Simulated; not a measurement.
A set of 12 reactions (group exchange), with CCSD(T)/CBS values in kJ/mol:

```
                                                                                        reaction      ΔE
               `O[SiH]([SiH3])[O][AlH2]` + `CC/C=C\Br` → `O[SiH](Br)[O][AlH2]` + `CC/C=C/[SiH3]`  -174.1
                             `CB(C)C` + `[CH3][Al]([NH2])[OH]` → `C[CH2][Al]([NH2])[OH]` + `CBC`    67.7
`C[BH][GeH3]` + `[GeH3][GeH2][GeH2][GeH2][GeH3]` → `[GeH3][GeH2][GeH2][GeH2][GeH2][GeH3]` + `BC`   -46.8
                      `[SiH3][SiH]1[SiH2]S1` + `[NH2][AlH2]` → `[NH2][AlH][SiH]1[SiH2]S1` + SiH₄   -18.0
                                          `C[S][Sn][OH]` + `CC(O)S` → `[OH][Sn][OH]` + `CSC(C)S`   -22.5
                                                   `C=N[SiH](N)Cl` + CH₄ → `C=N[SiH](C)Cl` + NH₃    56.7
                                             `NB([SiH3])CF` + GeH₄ → `N[B]([SiH3])[GeH3]` + `CF`     4.2
                                                       `NC/C(O)=C\F` + CH₄ → `CC/C(O)=C/F` + NH₃   -34.6
                                             `CO/C=C/Cl` + `C=C(N)O` → `C/C=C(\N)O` + `O/C=C\Cl`   -63.1
                                     `C=C([SeH])CN` + `C[SiH2]Br` → `[SeH][SiH2]Br` + `C=C(C)CN`   -58.1
                                       `C[Se]B(C)F` + `C[Se][SiH3]` → `C[Se][SiH2][Se]C` + `CBF`     1.6
                              `[CH3][SnH2][SeH]` + `[F][InH2]` → `[F][InH][SeH]` + `[CH3][SnH3]`   -28.3
```

Gas-phase electronic energies from the program, PBE0-D4/def2-TZVP geometries. CBS: MP2 limit from def2 TZ/QZ plus the TZ coupled-cluster correction, frozen cores. This one scheme is used for every species. Double bonds are as drawn, so ΔE can hold a change between cis and trans. Functionals use def2-TZVPP. B3LYP here is the variant with VWN-RPA as its local correlation; programs differ in this. Elements past krypton have def2 core potentials. For Br, Ge, In, Se, Sn outer-core shells are correlated without core-valence functions, which leaves a few kJ/mol of doubt a bond. Scalar relativity is left out up to krypton. Each species was taken in one conformer, which may not be the lowest.

Q: Give the mean, mean absolute and largest difference (level minus CCSD(T)/CBS, kJ/mol) for: PBE-D4, ωB97X-V, ωB97M-V, PBE0, B3LYP, HF/def2-TZVPP, MP2/def2-TZVPP, SCS-MP2/def2-TZVPP, CCSD(T)/def2-TZVPP, HF/def2-QZVPP, MP2/def2-QZVPP, SCS-MP2/def2-QZVPP, HF/CBS(def2), CCSD/CBS(def2). (An estimate is asked.)

A: Computed: 
```csv
level,mean,mean absolute,largest
PBE-D4,4.4,5.6,23.3
ωB97X-V,3.3,3.7,8.5
ωB97M-V,2.2,3.1,9.5
PBE0,3.9,5.0,15.4
B3LYP,5.3,6.0,14.0
HF/def2-TZVPP,2.7,9.8,23.1
MP2/def2-TZVPP,-0.8,2.9,-7.2
SCS-MP2/def2-TZVPP,0.4,2.9,5.2
CCSD(T)/def2-TZVPP,1.7,3.2,5.7
HF/def2-QZVPP,2.7,9.8,23.1
MP2/def2-QZVPP,-1.8,3.1,-8.2
SCS-MP2/def2-QZVPP,-0.4,2.4,-5.5
HF/CBS(def2),2.7,9.8,23.1
CCSD/CBS(def2),0.0,1.4,-3.4
```

The largest T1 diagnostic in the set is 0.018, for `[OH][Sn][OH]` (customary mark 0.02).

CCSD(T)/CBS is a level of theory with its own doubt, and the functionals carry their triple-zeta basis error, so these figures describe this set and don't rank the functionals.

Wall times of runs on species here (4 to 20 atoms): PBE-D4/def2-TZVPP single point (46 runs), 0.3 to 5.5 s each on 2 to 11 threads, plus one NVIDIA H100 GPU for 3 of the runs; B97M-V/def2-TZVPP single point (33 runs), 1 to 22 s each on 2 to 11 threads, plus one NVIDIA H100 GPU for 2 of the runs; wB97M-V/def2-TZVPP single point (46 runs), 0.9 to 26 s each on 2 to 11 threads, plus one NVIDIA H100 GPU for 3 of the runs; CCSD(T)/def2-QZVPP single point (10 runs), 4.8 to 77 s each on 2 threads, plus one NVIDIA H100 GPU for 3 of the runs; PBE0-D4/def2-TZVP relaxation (46 runs), 0.85 to 88 s each on 2 to 11 threads, plus one NVIDIA H100 GPU for 3 of the runs; PBE0-D4/def2-TZVP vibrational analysis (31 runs), 1.7 s to 5.4 min each on 2 to 4 threads. They ran on various AMD EPYC, Arm Neoverse and Intel Xeon processors (where recorded). Some hosts and some GPUs were shared, and the program was a development build.
